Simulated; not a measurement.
Reactions of `F[CH2][AlH][SiH3]`.

Calculated with an electronic-structure code (gas phase, PBE0-D4/def2-TZVP geometries, no zero-point term in ΔE). CBS: MP2 limit from def2 TZ/QZ plus the TZ coupled-cluster correction, frozen cores. This one scheme is used for every species. DFT in def2-TZVPP. For Br, Ge outer-core shells are correlated without core-valence functions, which leaves a few kJ/mol of doubt a bond. Scalar relativity is left out up to krypton. One conformer a species, not always the lowest.

| reaction | CCSD(T)/CBS(def2) (kcal/mol) |
| --- | --- |
| `F[CH2][AlH][SiH3]` + HBr → `F[CH2][AlH][Br]` + SiH₄ | -39.2 |
| `F[CH2][AlH][SiH3]` + `NBO` → `NBOCF` + `[AlH2][SiH3]` | 7.0 |
| `F[CH2][AlH][SiH3]` + `O[SiH3]` → `[SiH3][O][AlH][SiH3]` + `CF` | -45.1 |
| `F[CH2][AlH][SiH3]` + `C[SiH](F)B[SiH3]` → `[SiH3][BH][AlH][SiH3]` + `C[SiH](F)CF` | ? |
| `F[CH2][AlH][SiH3]` + `[SiH3]O[SiH2][SiH3]` → `F[CH2][Al]([SiH3])[SiH3]` + `O[SiH2][SiH3]` | 22.8 |
| `F[CH2][AlH][SiH3]` + `N=C(O)F` → `N=C(F)O[SiH3]` + `F[CH2][AlH2]` | ? |
| `F[CH2][AlH][SiH3]` + `NC(O)O` → `OC(O)N[SiH3]` + `F[CH2][AlH2]` | ? |
| `F[CH2][AlH][SiH3]` + `[OH][Ge][O][SiH3]` → `[SiH3][O][Ge][O][SiH3]` + `F[CH2][AlH2]` | -21.3 |
| `F[CH2][AlH][SiH3]` + `O[SiH3]` → `O[SiH2][AlH][SiH3]` + `CF` | -3.7 |
| `F[CH2][AlH][SiH3]` + NH₃ → `[NH2][AlH][SiH3]` + `CF` | -29.7 |

Q: Fill in the missing values. (An estimate is asked.)

A: The calculation gave: `F[CH2][AlH][SiH3]` + `C[SiH](F)B[SiH3]` → `[SiH3][BH][AlH][SiH3]` + `C[SiH](F)CF`: -2.9 kcal/mol; `F[CH2][AlH][SiH3]` + `N=C(O)F` → `N=C(F)O[SiH3]` + `F[CH2][AlH2]`: -13.4 kcal/mol; `F[CH2][AlH][SiH3]` + `NC(O)O` → `OC(O)N[SiH3]` + `F[CH2][AlH2]`: -6.9 kcal/mol.

Largest T1 diagnostic: 0.015, for `[OH][Ge][O][SiH3]`.

Wall-clock times of runs on species here (2 to 13 atoms): PBE0-D4/def2-TZVPP single point (26 runs), 0.45 to 7.5 s each on 2 to 4 threads, plus one NVIDIA H100 GPU for one of the runs; PBE0-D4/def2-TZVP vibrational analysis (19 runs), 3.5 s to 3.4 min each on 2 to 4 threads, plus one NVIDIA H100 GPU for one of the runs. They ran on various AMD EPYC, Arm Neoverse and Intel Xeon processors (where recorded). Some hosts and some GPUs were shared, so the times are rough. The program was a development build.
